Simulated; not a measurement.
Reactions of CH5BF2Si, SMILES `CB[SiH](F)F`.

Gas-phase electronic energies from the program, PBE0-D4/def2-TZVP geometries. CCSD(T)/CBS is the MP2 limit (def2-TZVPP, def2-QZVPP) plus CCSD(T) − MP2 in def2-TZVPP, frozen cores. This one scheme is used for every species. Functionals use def2-TZVPP. Elements past krypton have def2 core potentials. For Br, In outer-core shells are correlated without core-valence functions, which leaves a few kJ/mol of doubt a bond. Scalar relativity is left out up to krypton. One conformer a species, not always the lowest.

```csv
reaction,PBE0-D4 (kJ/mol),B2PLYP (kJ/mol),CCSD(T)/CBS(def2) (kJ/mol)
`CB[SiH](F)F` + `CC[SiH2][SiH3]` → `CB[SiH2]CC` + `F[SiH](F)[SiH3]`,10,10,10
`CB[SiH](F)F` + `NBCBr` → `CNBCBr` + `B[SiH](F)F`,102,97,96
`CB[SiH](F)F` + `O[SiH2]S` → `F[SiH](F)O[SiH2]S` + `BC`,-147,-164,-162
`CB[SiH](F)F` + H₂ → `B[SiH](F)F` + CH₄,-9,-18,-14
`CB[SiH](F)F` → `FB(F)C[SiH3]`,-70,-64,-59
`CB[SiH](F)F` + HCl → `CBCl` + `F[SiH2]F`,-124,-134,-129
`CB[SiH](F)F` + `N[SiH2]S` → `F[SiH](F)S` + `CB[SiH2]N`,0,2,1
`CB[SiH](F)F` + `N[SiH2]F` → `F[SiH2]N[SiH](F)F` + `BC`,-95,-106,-107
`CB[SiH](F)F` + H₂S → `F[SiH](F)S` + `BC`,-83,-88,-87
`CB[SiH](F)F` + `C=[N][InH2]` → `C=N[SiH](F)F` + `C[BH][InH2]`,-72,-71,-71
```

Largest T1 diagnostic: 0.015, for `C=[N][InH2]`.

Wall-clock times of runs on species here (2 to 16 atoms): PBE0-D4/def2-TZVPP single point (25 runs), 0.05 to 4.9 s each; PBE0-D4/def2-TZVP vibrational analysis (20 runs), 0.15 s to 3.1 min each. They ran on 2 to 4 threads of various AMD EPYC, Arm Neoverse and Intel Xeon processors (where recorded). Some hosts were shared, so the times are rough. The program was a development build.
